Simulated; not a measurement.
Co+, 26 electrons, occupied as [Ar] 3d6 4d2 (not the ground configuration). Calculated with a radial shooting solver on a logarithmic mesh with Libxc functionals: scalar-relativistic Kohn-Sham, r2SCAN, spin-polarised, spherical densities, finite nucleus; open shells are filled with parallel spins first; meta-GGA in the generalised Kohn-Sham scheme; Fermi nuclear charge, rms radius 3.7875 fm.

Normalised radial functions P(r) = r R(r), r in bohr:

```
   r/bohr * 3d up, o 3d down, + 4s up (the largest magnitude, 1.01, reaches the edge; | marks zero, & curves that meet)
 0.004377                             &+
 0.005791                             &+
 0.007723                             & +
   0.0103                             & +
  0.01363                             &  +
  0.01818                             &  +
  0.02405                             &  +
  0.03208                             &  +
  0.04245                             &  +
  0.05661                             |&+
  0.07551                             +&
  0.09991                          +  | &
   0.1333                        +    |   &
   0.1763                       +     |      &
   0.2352                         +   |           &
   0.3136                             |+               &
    0.415                             |     +               o*
   0.5535                             |         +               o*
   0.7323                             |      +                  o*
   0.9768                           + |                      o*
    1.303                 +           |                 &
    1.724          +                  |          *o
    2.299          +                  |    *o
    3.042               +             | *o
    4.057                      +      |&
    5.368                           + &
     7.16                             &
     9.55                             &
    12.64                             &
```

3d up: eigenvalue -33.564 eV, 0 radial nodes, <r> = 0.932 bohr, 90 % of the charge inside 1.56 bohr. 3d down: eigenvalue -27.478 eV, 0 radial nodes, <r> = 0.970 bohr, 90 % of the charge inside 1.65 bohr. 4s up (empty): eigenvalue -20.039 eV, 3 radial nodes at r = 0.0728, 0.304, 0.933 bohr, <r> = 2.33 bohr, 90 % of the charge inside 3.46 bohr.

The run behind this took 0.25 s of wall time on one thread of Arm Neoverse N1. The host was shared with other jobs, which can slow a run.
